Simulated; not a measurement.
**Nudged elastic band run: Al2H8OSi2**

Input:

```yaml
crystal:
  periodic: [false, false, false]
  atoms:
    - { symbol: Al, position_ang: [0.069071, 1.826061, 1.703954] }
    - { symbol: Si, position_ang: [-1.758695, 1.263381, 0.126288] }
    - { symbol: O, position_ang: [-1.565916, -0.266513, -0.550871] }
    - { symbol: Al, position_ang: [-0.621342, -1.611051, -1.062563] }
    - { symbol: Si, position_ang: [1.82459, -1.511385, -0.766247] }
    - { symbol: H, position_ang: [0.207057, 3.297193, 2.341004] }
    - { symbol: H, position_ang: [1.128597, 0.692123, 2.138689] }
    - { symbol: H, position_ang: [-3.093317, 1.309666, 0.841658] }
    - { symbol: H, position_ang: [-1.862016, 2.28583, -0.986928] }
    - { symbol: H, position_ang: [-1.431861, -2.838172, -1.688541] }
    - { symbol: H, position_ang: [2.548694, -2.291786, -1.839826] }
    - { symbol: H, position_ang: [2.233248, -2.098672, 0.565777] }
    - { symbol: H, position_ang: [2.342389, -0.091273, -0.807494] }
basis:
  gaussian: { orbitals: def2-SVP }
hamiltonian:
  xc: pbe
neb:
  order_check: false
  images: 7
  f_tol: 0.05
  max_iterations: 60
  final_atoms:
    - { symbol: Al, position_ang: [-0.81010361, 2.00677368, 2.57749468] }
    - { symbol: Si, position_ang: [-1.30637993, 1.53823164, 0.19983446] }
    - { symbol: O, position_ang: [-0.79231356, -0.0053032, -0.20944256] }
    - { symbol: Al, position_ang: [-0.2618371, -1.58445957, -0.61763986] }
    - { symbol: Si, position_ang: [1.92020992, -1.86906836, -1.71853736] }
    - { symbol: H, position_ang: [-1.29837951, 3.36931218, 3.27645453] }
    - { symbol: H, position_ang: [0.02117954, 0.9443923, 3.45201934] }
    - { symbol: H, position_ang: [-2.78771254, 1.66748833, -0.08948048] }
    - { symbol: H, position_ang: [-0.63661148, 2.55387011, -0.70461453] }
    - { symbol: H, position_ang: [-1.24725869, -2.78789739, -0.24551457] }
    - { symbol: H, position_ang: [2.77996418, -2.84758016, -0.95377973] }
    - { symbol: H, position_ang: [2.69180617, -0.58025661, -1.84555822] }
    - { symbol: H, position_ang: [1.74793562, -2.44010094, -3.10633571] }
  initial_path:
    images:
      - { positions_ang: [[0.069071, 1.826061, 1.703954], [-1.758695, 1.263381, 0.126288], [-1.565916, -0.266513, -0.550871], [-0.621342, -1.611051, -1.062563], [1.82459, -1.511385, -0.766247], [0.207057, 3.297193, 2.341004], [1.128597, 0.692123, 2.138689], [-3.093317, 1.309666, 0.841658], [-1.862016, 2.28583, -0.986928], [-1.431861, -2.838172, -1.688541], [2.548694, -2.291786, -1.839826], [2.233248, -2.098672, 0.565777], [2.342389, -0.091273, -0.807494]] }
      - { positions_ang: [[-0.05974401, 2.05009083, 1.61712314], [-1.74842146, 1.16200696, 0.23421555], [-1.38609622, -0.34976232, -0.2122239], [-0.39182567, -1.40337587, -0.97059037], [1.80301334, -1.76775313, -0.81648539], [-0.12389529, 3.38093212, 2.39043618], [1.0737316, 1.30657821, 1.77695269], [-3.05341049, 1.18546192, 0.96266339], [-1.92056503, 1.98213065, -0.94369789], [-1.04373168, -2.03808577, -1.71871046], [2.5154849, -2.32370836, -1.93525802], [1.92398453, -2.53095751, 0.19720933], [2.43197448, -0.68815571, -0.56673425]] }
      - { positions_ang: [[-0.18855902, 2.27412066, 1.53029227], [-1.73814792, 1.06063291, 0.34214311], [-1.20627644, -0.43301165, 0.12642319], [-0.16230935, -1.19570074, -0.87861775], [1.78143668, -2.02412127, -0.86672377], [-0.45484758, 3.46467124, 2.43986836], [1.01886621, 1.92103343, 1.41521638], [-3.01350397, 1.06125784, 1.08366879], [-1.97911406, 1.6784313, -0.90046778], [-0.65560237, -1.23799953, -1.74887992], [2.4822758, -2.35563073, -2.03069004], [1.61472106, -2.96324303, -0.17135834], [2.52155996, -1.28503842, -0.3259745]] }
      - { positions_ang: [[-0.31737402, 2.49815048, 1.44346141], [-1.72787438, 0.95925887, 0.45007066], [-1.02645666, -0.51626097, 0.46507029], [0.06720698, -0.98802562, -0.78664512], [1.75986001, -2.2804894, -0.91696216], [-0.78579988, 3.54841036, 2.48930054], [0.96400081, 2.53548864, 1.05348007], [-2.97359746, 0.93705375, 1.20467418], [-2.03766309, 1.37473194, -0.85723767], [-0.26747305, -0.4379133, -1.77904938], [2.4490667, -2.38755309, -2.12612206], [1.30545759, -3.39552854, -0.53992601], [2.61114545, -1.88192113, -0.08521475]] }
      - { positions_ang: [[-0.44618903, 2.72218031, 1.35663055], [-1.71760084, 0.85788482, 0.55799821], [-0.84663688, -0.5995103, 0.80371739], [0.29672331, -0.78035049, -0.6946725], [1.73828335, -2.53685754, -0.96720055], [-1.11675217, 3.63214948, 2.53873272], [0.90913542, 3.14994386, 0.69174376], [-2.93369094, 0.81284967, 1.32567957], [-2.09621212, 1.07103259, -0.81400756], [0.12065626, 0.36217294, -1.80921883], [2.4158576, -2.41947546, -2.22155409], [0.99619412, -3.82781406, -0.90849368], [2.70073093, -2.47880383, 0.15554501]] }
      - { positions_ang: [[-0.53716768, 2.54332865, 1.66184658], [-1.61479562, 1.02797153, 0.46845727], [-0.83305605, -0.45095852, 0.5504274], [0.1570832, -0.98137776, -0.67541434], [1.78376499, -2.36991024, -1.15503475], [-1.162159, 3.56644016, 2.72316317], [0.68714645, 2.59855597, 1.38181265], [-2.89719634, 1.02650934, 0.97188956], [-1.73131196, 1.44174197, -0.7866593], [-0.22132248, -0.42534465, -1.41829277], [2.50688425, -2.52650163, -1.9046105], [1.42009713, -3.0159247, -1.14275982], [2.4625321, -2.46912811, -0.65992517]] }
      - { positions_ang: [[-0.62814632, 2.364477, 1.96706261], [-1.51199039, 1.19805823, 0.37891634], [-0.81947522, -0.30240675, 0.29713741], [0.0174431, -1.18240503, -0.65615618], [1.82924663, -2.20296295, -1.34286895], [-1.20756584, 3.50073083, 2.90759363], [0.46515748, 2.04716808, 2.07188155], [-2.86070174, 1.240169, 0.61809955], [-1.3664118, 1.81245135, -0.75931104], [-0.56330122, -1.21286223, -1.0273667], [2.59791089, -2.63352781, -1.58766691], [1.84400015, -2.20403534, -1.37702595], [2.22433327, -2.45945239, -1.47539535]] }
      - { positions_ang: [[-0.71912496, 2.18562534, 2.27227865], [-1.40918516, 1.36814494, 0.2893754], [-0.80589439, -0.15385498, 0.04384743], [-0.122197, -1.3834323, -0.63689802], [1.87472828, -2.03601565, -1.53070315], [-1.25297268, 3.43502151, 3.09202408], [0.24316851, 1.49578019, 2.76195044], [-2.82420714, 1.45382866, 0.26430953], [-1.00151164, 2.18316073, -0.73196279], [-0.90527995, -2.00037981, -0.63644063], [2.68893753, -2.74055398, -1.27072332], [2.26790316, -1.39214597, -1.61129209], [1.98613445, -2.44977666, -2.29086553]] }
      - { positions_ang: [[-0.81010361, 2.00677368, 2.57749468], [-1.30637993, 1.53823164, 0.19983446], [-0.79231356, -0.0053032, -0.20944256], [-0.2618371, -1.58445957, -0.61763986], [1.92020992, -1.86906836, -1.71853736], [-1.29837951, 3.36931218, 3.27645453], [0.02117954, 0.9443923, 3.45201934], [-2.78771254, 1.66748833, -0.08948048], [-0.63661148, 2.55387011, -0.70461453], [-1.24725869, -2.78789739, -0.24551457], [2.77996418, -2.84758016, -0.95377973], [2.69180617, -0.58025661, -1.84555822], [1.74793562, -2.44010094, -3.10633571]] }
```

Run as:

```bash
$ dft run input.yaml --threads 2 --pin off --max-ram 3072MiB --backend cpu --events-out ev --progress --plain --runs-dir out
```

Output, in part (warnings, iteration lines):

```
NEB end point (image 0): max|allowed force component| = 3.748e-2 eV/Å (the criterion of neb.relax_end_points is 1.000e-2)
NEB end point (image 8): max|allowed force component| = 2.120e-2 eV/Å (the criterion of neb.relax_end_points is 1.000e-2)
NEB iter   1: max|band force component| = 1.280e5 eV/Å  barrier→ = 4373.7016 eV  barrier← = 4373.7074 eV  Δτ_max = 0.2000 Å  (250 SCF iters)
NEB iter   2: max|band force component| = 2.452e3 eV/Å  barrier→ = 390.8226 eV  barrier← = 390.8284 eV  Δτ_max = 0.1937 Å  (223 SCF iters)
NEB iter   3: max|band force component| = 3.648e3 eV/Å  barrier→ = 491.4041 eV  barrier← = 491.4099 eV  Δτ_max = 0.1025 Å  (200 SCF iters)
NEB iter   4: max|band force component| = 2.696e3 eV/Å  barrier→ = 418.5635 eV  barrier← = 418.5693 eV  Δτ_max = 0.0498 Å  (201 SCF iters)
NEB iter   5: max|band force component| = 2.247e3 eV/Å  barrier→ = 393.0711 eV  barrier← = 393.0769 eV  Δτ_max = 0.0249 Å  (205 SCF iters)
NEB iter   6: max|band force component| = 2.036e3 eV/Å  barrier→ = 374.1215 eV  barrier← = 374.1273 eV  Δτ_max = 0.0249 Å  (199 SCF iters)
NEB iter   7: max|band force component| = 1.766e3 eV/Å  barrier→ = 346.5518 eV  barrier← = 346.5576 eV  Δτ_max = 0.0251 Å  (198 SCF iters)
NEB iter   8: max|band force component| = 1.437e3 eV/Å  barrier→ = 300.7927 eV  barrier← = 300.7985 eV  Δτ_max = 0.0496 Å  (199 SCF iters)
NEB iter   9: max|band force component| = 9.254e2 eV/Å  barrier→ = 222.6034 eV  barrier← = 222.6092 eV  Δτ_max = 0.1020 Å  (208 SCF iters)
NEB iter  10: max|band force component| = 4.900e2 eV/Å  barrier→ = 139.9091 eV  barrier← = 139.9149 eV  Δτ_max = 0.2000 Å  (197 SCF iters)
NEB iter  11: max|band force component| = 2.759e2 eV/Å  barrier→ = 96.3323 eV  barrier← = 96.3381 eV  Δτ_max = 0.1991 Å  (199 SCF iters)
NEB iter  12: max|band force component| = 1.557e2 eV/Å  barrier→ = 78.7161 eV  barrier← = 78.7219 eV  Δτ_max = 0.1981 Å  (198 SCF iters)
NEB iter  13: max|band force component| = 7.670e1 eV/Å  barrier→ = 52.5749 eV  barrier← = 52.5807 eV  Δτ_max = 0.1982 Å  (199 SCF iters)
NEB iter  14: max|band force component| = 3.322e1 eV/Å  barrier→ = 32.5631 eV  barrier← = 32.5689 eV  Δτ_max = 0.2000 Å  (199 SCF iters)
NEB iter  15: max|band force component| = 1.993e1 eV/Å  barrier→ = 21.2427 eV  barrier← = 21.2485 eV  Δτ_max = 0.2000 Å  (204 SCF iters)
NEB iter  16: max|band force component| = 1.507e1 eV/Å  barrier→ = 14.7348 eV  barrier← = 14.7406 eV  Δτ_max = 0.2000 Å  (201 SCF iters)
NEB iter  17: max|band force component| = 1.084e1 eV/Å  barrier→ = 11.5017 eV  barrier← = 11.5075 eV  Δτ_max = 0.2000 Å  (204 SCF iters)
NEB iter  18: max|band force component| = 7.309e0 eV/Å  barrier→ = 9.5795 eV  barrier← = 9.5853 eV  Δτ_max = 0.1005 Å  (202 SCF iters)
NEB iter  19: max|band force component| = 5.577e0 eV/Å  barrier→ = 8.1624 eV  barrier← = 8.1682 eV  Δτ_max = 0.1032 Å  (203 SCF iters)
NEB iter  20: max|band force component| = 5.766e0 eV/Å  barrier→ = 6.8926 eV  barrier← = 6.8984 eV  Δτ_max = 0.0503 Å  (195 SCF iters)
NEB iter  21: max|band force component| = 4.216e0 eV/Å  barrier→ = 6.3507 eV  barrier← = 6.3565 eV  Δτ_max = 0.1012 Å  (192 SCF iters)
NEB iter  22: max|band force component| = 3.651e0 eV/Å  barrier→ = 5.2641 eV  barrier← = 5.2699 eV  Δτ_max = 0.2000 Å  (193 SCF iters)
NEB iter  23: max|band force component| = 3.020e0 eV/Å  barrier→ = 4.0894 eV  barrier← = 4.0952 eV  Δτ_max = 0.2000 Å  (201 SCF iters)
NEB iter  24: max|band force component| = 3.339e0 eV/Å  barrier→ = 3.1743 eV  barrier← = 3.1801 eV  Δτ_max = 0.2000 Å  (189 SCF iters)
NEB iter  25: max|band force component| = 2.561e0 eV/Å  barrier→ = 2.7567 eV  barrier← = 2.7625 eV  Δτ_max = 0.1985 Å  (197 SCF iters)
NEB iter  26: max|band force component| = 2.233e0 eV/Å  barrier→ = 2.4153 eV  barrier← = 2.4211 eV  Δτ_max = 0.2000 Å  (195 SCF iters)
NEB iter  27: max|band force component| = 1.654e0 eV/Å  barrier→ = 2.1487 eV  barrier← = 2.1545 eV  Δτ_max = 0.2000 Å  (190 SCF iters)
NEB iter  28: max|band force component| = 1.353e0 eV/Å  barrier→ = 1.9170 eV  barrier← = 1.9228 eV  Δτ_max = 0.2000 Å  (186 SCF iters)
NEB iter  29: max|band force component| = 1.639e0 eV/Å  barrier→ = 2.0663 eV  barrier← = 2.0721 eV  Δτ_max = 0.1019 Å  (186 SCF iters)
NEB iter  30: max|band force component| = 1.333e0 eV/Å  barrier→ = 1.8646 eV  barrier← = 1.8705 eV  Δτ_max = 0.2000 Å  (186 SCF iters)
NEB iter  31: max|band force component| = 1.205e0 eV/Å  barrier→ = 1.8508 eV  barrier← = 1.8567 eV  Δτ_max = 0.2000 Å  (190 SCF iters)
NEB iter  32: max|band force component| = 1.110e0 eV/Å  barrier→ = 1.8466 eV  barrier← = 1.8525 eV  Δτ_max = 0.2000 Å  (192 SCF iters)
NEB iter  33: max|band force component| = 1.470e0 eV/Å  barrier→ = 1.7404 eV  barrier← = 1.7462 eV  Δτ_max = 0.1018 Å  (190 SCF iters)
NEB iter  34: max|band force component| = 1.486e0 eV/Å  barrier→ = 1.5580 eV  barrier← = 1.5638 eV  Δτ_max = 0.0502 Å  (193 SCF iters)
NEB iter  35: max|band force component| = 1.233e0 eV/Å  barrier→ = 1.4402 eV  barrier← = 1.4460 eV  Δτ_max = 0.0502 Å  (191 SCF iters)
NEB iter  36: max|band force component| = 7.337e-1 eV/Å  barrier→ = 1.3154 eV  barrier← = 1.3212 eV  Δτ_max = 0.1003 Å  (189 SCF iters)
NEB iter  37: max|band force component| = 6.017e-1 eV/Å  barrier→ = 1.1825 eV  barrier← = 1.1883 eV  Δτ_max = 0.2000 Å  (191 SCF iters)
NEB iter  38: max|band force component| = 4.911e-1 eV/Å  barrier→ = 0.9600 eV  barrier← = 0.9658 eV  CI = image 6  Δτ_max = 0.2000 Å  (194 SCF iters)
NEB iter  39: max|band force component| = 5.823e-1 eV/Å  barrier→ = 0.7886 eV  barrier← = 0.7944 eV  CI = image 6  Δτ_max = 0.1993 Å  (194 SCF iters)
NEB iter  40: max|band force component| = 7.272e-1 eV/Å  barrier→ = 0.6778 eV  barrier← = 0.6836 eV  CI = image 6  Δτ_max = 0.2000 Å  (194 SCF iters)
NEB iter  41: max|band force component| = 8.494e-1 eV/Å  barrier→ = 0.7659 eV  barrier← = 0.7717 eV  CI = image 6  Δτ_max = 0.2000 Å  (192 SCF iters)
NEB iter  42: max|band force component| = 1.086e0 eV/Å  barrier→ = 0.6591 eV  barrier← = 0.6650 eV  CI = image 6  Δτ_max = 0.1970 Å  (191 SCF iters)
NEB iter  43: max|band force component| = 7.988e-1 eV/Å  barrier→ = 0.6469 eV  barrier← = 0.6527 eV  CI = image 6  Δτ_max = 0.1169 Å  (187 SCF iters)
NEB iter  44: max|band force component| = 5.218e-1 eV/Å  barrier→ = 0.5967 eV  barrier← = 0.6026 eV  CI = image 6  Δτ_max = 0.2000 Å  (186 SCF iters)
NEB iter  45: max|band force component| = 9.246e-1 eV/Å  barrier→ = 0.5326 eV  barrier← = 0.5385 eV  CI = image 5  Δτ_max = 0.2000 Å  (189 SCF iters)
NEB iter  46: max|band force component| = 7.202e-1 eV/Å  barrier→ = 0.5191 eV  barrier← = 0.5249 eV  CI = image 5  Δτ_max = 0.2000 Å  (189 SCF iters)
NEB iter  47: max|band force component| = 6.082e-1 eV/Å  barrier→ = 0.5542 eV  barrier← = 0.5600 eV  CI = image 5  Δτ_max = 0.2000 Å  (194 SCF iters)
NEB iter  48: max|band force component| = 6.241e-1 eV/Å  barrier→ = 0.4538 eV  barrier← = 0.4596 eV  CI = image 5  Δτ_max = 0.1001 Å  (192 SCF iters)
NEB iter  49: max|band force component| = 3.272e-1 eV/Å  barrier→ = 0.3931 eV  barrier← = 0.3989 eV  CI = image 5  Δτ_max = 0.1993 Å  (190 SCF iters)
NEB iter  50: max|band force component| = 6.211e-1 eV/Å  barrier→ = 0.2833 eV  barrier← = 0.2891 eV  CI = image 5  Δτ_max = 0.1009 Å  (192 SCF iters)
NEB iter  51: max|band force component| = 3.404e-1 eV/Å  barrier→ = 0.2364 eV  barrier← = 0.2422 eV  CI = image 5  Δτ_max = 0.1008 Å  (188 SCF iters)
NEB iter  52: max|band force component| = 3.264e-1 eV/Å  barrier→ = 0.1908 eV  barrier← = 0.1966 eV  CI = image 5  Δτ_max = 0.1995 Å  (185 SCF iters)
NEB iter  53: max|band force component| = 4.080e-1 eV/Å  barrier→ = 0.3178 eV  barrier← = 0.3236 eV  CI = image 5  Δτ_max = 0.1981 Å  (190 SCF iters)
NEB iter  54: max|band force component| = 2.694e-1 eV/Å  barrier→ = 0.2029 eV  barrier← = 0.2087 eV  CI = image 5  Δτ_max = 0.1000 Å  (181 SCF iters)
NEB iter  55: max|band force component| = 3.579e-1 eV/Å  barrier→ = 0.1476 eV  barrier← = 0.1535 eV  CI = image 5  Δτ_max = 0.0992 Å  (183 SCF iters)
NEB iter  56: max|band force component| = 4.232e-1 eV/Å  barrier→ = 0.1228 eV  barrier← = 0.1286 eV  CI = image 5  Δτ_max = 0.1997 Å  (185 SCF iters)
NEB iter  57: max|band force component| = 4.621e-1 eV/Å  barrier→ = 0.1195 eV  barrier← = 0.1253 eV  CI = image 5  Δτ_max = 0.1984 Å  (190 SCF iters)
NEB iter  58: max|band force component| = 3.543e-1 eV/Å  barrier→ = 0.0749 eV  barrier← = 0.0807 eV  CI = image 5  Δτ_max = 0.2000 Å  (190 SCF iters)
NEB iter  59: max|band force component| = 3.946e-1 eV/Å  barrier→ = 0.1206 eV  barrier← = 0.1264 eV  CI = image 5  Δτ_max = 0.2000 Å  (188 SCF iters)
NEB iter  60: max|band force component| = 2.630e-1 eV/Å  barrier→ = 0.0834 eV  barrier← = 0.0892 eV  CI = image 5  Δτ_max = 0.2000 Å  (191 SCF iters)
Error: NEB band did not converge after 60 iterations: max|band force component| = 2.63e-1 eV/Å (threshold 5.0e-2); raise `neb.max_iterations` in a new run, which can start from the last band evaluated (`neb.initial_path`, with `crystal.atoms` and `neb.final_atoms` set to its first and last images), …
```

It did not converge within its limit. The band didn't meet its force threshold, so its energies are provisional: the largest band force was still 0.26 eV/Å, and over the last iterations the top moved between 0.07 and 0.12 eV. Neighbouring images lie up to 3.4 Å apart, so the band is torn or far too coarse.

Final band (atoms are numbered from 1 in the order of the input):

```json
{"image": "0", "path coordinate (Å)": "0.00", "energy (kJ/mol)": "0.0", "dihedral H10–Al4–Si5–H13 (°)": "152"}
{"image": "1", "path coordinate (Å)": "2.38", "energy (kJ/mol)": "1.1", "dihedral H10–Al4–Si5–H13 (°)": "153"}
{"image": "2", "path coordinate (Å)": "4.75", "energy (kJ/mol)": "2.3", "dihedral H10–Al4–Si5–H13 (°)": "113"}
{"image": "3", "path coordinate (Å)": "7.13", "energy (kJ/mol)": "0.9", "dihedral H10–Al4–Si5–H13 (°)": "133"}
{"image": "4", "path coordinate (Å)": "9.50", "energy (kJ/mol)": "-0.3", "dihedral H10–Al4–Si5–H13 (°)": "150"}
{"image": "5", "path coordinate (Å)": "11.88", "energy (kJ/mol)": "8.1", "dihedral H10–Al4–Si5–H13 (°)": "-177"}
{"image": "6", "path coordinate (Å)": "15.31", "energy (kJ/mol)": "3.4", "dihedral H10–Al4–Si5–H13 (°)": "-164"}
{"image": "7", "path coordinate (Å)": "18.74", "energy (kJ/mol)": "1.7", "dihedral H10–Al4–Si5–H13 (°)": "148"}
{"image": "8", "path coordinate (Å)": "22.17", "energy (kJ/mol)": "-0.6", "dihedral H10–Al4–Si5–H13 (°)": "64"}
```

Time of the run: 22 min on 2 threads of Intel(R) Xeon(R) Platinum 8259CL CPU @ 2.50GHz (Skylake/Cascade Lake) (shared host), peak memory 0.29 GiB.
